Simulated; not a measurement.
Species: U II. Configuration: [Rn] 5f3 7s2.

All-electron calculation, Dirac Kohn-Sham, PBEsol, spin-unpolarised, spherical densities, finite nucleus; open shells are shared between the two j in proportion to 2j + 1; Fermi nuclear charge, rms radius 5.8571 fm. Program: a radial shooting solver on a logarithmic mesh with Libxc functionals.

Energy parts (eV):
| part | energy |
|---|---|
| total | -763490.96 |
| kinetic | 933441.50 |
| electron-nucleus | -1968377.80 |
| Hartree | 284267.80 |
| exchange-correlation | -12822.46 |

Orbitals (lengths in bohr, moments of r in powers of bohr; r(90%) holds 90 % of the orbital's charge):
| orbital | occ. | eigenvalue (eV) | <r^2> | <1/r> | r(90%) | <r^4> | small-component weight |
|---|---|---|---|---|---|---|---|
| 1s1/2 | 2 | -115616.0 | 0.0002623 | 122.4 | 0.0253 | 1.965e-07 | 1.27e-01 |
| 2s1/2 | 2 | -21601.14 | 0.003862 | 30.95 | 0.0895 | 0.00002666 | 3.00e-02 |
| 2p1/2 | 2 | -20854.14 | 0.002658 | 30.94 | 0.0775 | 0.00001521 | 3.02e-02 |
| 2p3/2 | 4 | -17029.44 | 0.003822 | 22.79 | 0.0910 | 0.00002872 | 2.55e-02 |
| 3s1/2 | 2 | -5458.178 | 0.02498 | 11.27 | 0.217 | 0.0009482 | 1.03e-02 |
| 3p1/2 | 2 | -5113.106 | 0.02242 | 11.18 | 0.209 | 0.0008026 | 1.03e-02 |
| 3p3/2 | 4 | -4232.010 | 0.02854 | 9.028 | 0.235 | 0.001275 | 8.89e-03 |
| 3d3/2 | 4 | -3676.282 | 0.02141 | 8.933 | 0.210 | 0.0008074 | 8.78e-03 |
| 3d5/2 | 6 | -3497.385 | 0.02304 | 8.497 | 0.217 | 0.0009219 | 8.44e-03 |
| 4s1/2 | 2 | -1395.561 | 0.1159 | 4.830 | 0.459 | 0.01927 | 3.73e-03 |
| 4p1/2 | 2 | -1239.118 | 0.1155 | 4.724 | 0.462 | 0.01959 | 3.64e-03 |
| 4p3/2 | 4 | -1009.330 | 0.1431 | 3.981 | 0.513 | 0.02988 | 3.11e-03 |
| 4d3/2 | 4 | -757.6600 | 0.1426 | 3.802 | 0.521 | 0.03139 | 2.90e-03 |
| 4d5/2 | 6 | -715.3747 | 0.1514 | 3.649 | 0.537 | 0.03529 | 2.77e-03 |
| 4f5/2 | 6 | -384.5784 | 0.1453 | 3.382 | 0.546 | 0.03778 | 2.43e-03 |
| 4f7/2 | 8 | -373.5628 | 0.1496 | 3.325 | 0.554 | 0.03999 | 2.38e-03 |
| 5s1/2 | 2 | -315.6360 | 0.4991 | 2.143 | 0.943 | 0.3495 | 1.20e-03 |
| 5p1/2 | 2 | -254.7254 | 0.5423 | 2.033 | 0.989 | 0.4201 | 1.11e-03 |
| 5p3/2 | 4 | -200.2862 | 0.6728 | 1.757 | 1.10 | 0.6475 | 9.25e-04 |
| 5d3/2 | 4 | -110.6687 | 0.8566 | 1.534 | 1.26 | 1.111 | 7.32e-04 |
| 5d5/2 | 6 | -102.5993 | 0.9133 | 1.476 | 1.31 | 1.265 | 6.92e-04 |
| 6s1/2 | 2 | -54.9912 | 2.422 | 0.9046 | 2.09 | 8.401 | 2.92e-04 |
| 6p1/2 | 2 | -37.3279 | 3.035 | 0.8017 | 2.36 | 13.63 | 2.34e-04 |
| 6p3/2 | 4 | -28.3280 | 3.959 | 0.6878 | 2.71 | 23.42 | 1.80e-04 |
| 5f5/2 | 1.28571 | -11.0612 | 2.576 | 0.9313 | 2.34 | 14.96 | 3.00e-04 |
| 5f7/2 | 1.71429 | -10.2126 | 2.749 | 0.9056 | 2.43 | 17.36 | 2.85e-04 |
| 7s1/2 | 2 | -9.9509 | 15.13 | 0.3416 | 5.26 | 332.7 | 4.70e-05 |

The highest occupied level is 7s1/2 at -9.951 eV. Summed over all electrons, <r^2> = 83.77 bohr^2, which gives a Langevin (diamagnetic) susceptibility term of -66.3 x 10^-6 cm^3/mol. The density falls to 0.001 e/bohr^3 at r = 4.98 bohr. The electron density at the nucleus is 6.127e+06 e/bohr^3. For comparison, the ionisation energy in NIST's Atomic Spectra Database is 11.6 eV (measured). In exact Kohn-Sham theory the highest level is minus the ionisation energy, but local and semilocal functionals leave it too shallow, through self-interaction and a potential that decays too fast; potentials with the right tail come closer.

Beside tabulated values, note that spin-unpolarised runs miss the spin-polarisation part of the exchange energy of open shells.

Cost: the calculation behind this took 0.22 s of wall time on one thread (processor not recorded).
